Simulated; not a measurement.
Frontier orbitals of C2H5BOSi (`OB1C=C1[SiH3]`).

The species carries charge 0 and has multiplicity 1. Geometry: relaxed with PBE0-D4/def2-TZVP. It is one conformer, not always the lowest. Basis def2-TZVPP.

```csv
functional,HOMO (eV),LUMO (eV),gap (eV)
PBE,-6.06,-1.82,4.24
BLYP,-5.95,-1.64,4.31
PBE0,-7.35,-0.79,6.56
r2SCANh,-6.76,-1.22,5.54
ωB97X-V,-9.70,1.48,11.18
ωB97M-V,-9.57,1.35,10.92
```

A quarter of exact exchange (PBE0) shifts PBE's HOMO by −1.29 eV and its LUMO by +1.03 eV; full exchange at long range (ωB97M-V) shifts them by −3.50 and +3.18 eV. The gap opens from 4.24 to 10.92 eV, since occupied levels lose self-interaction and empty ones feel all the electrons. A positive LUMO is unbound and depends on the basis.

Wall time of a run on this molecule: PBE0-D4/def2-TZVP vibrational analysis, 3.8 min. It ran on 2 threads of Arm Neoverse V2. Shared host; development build.
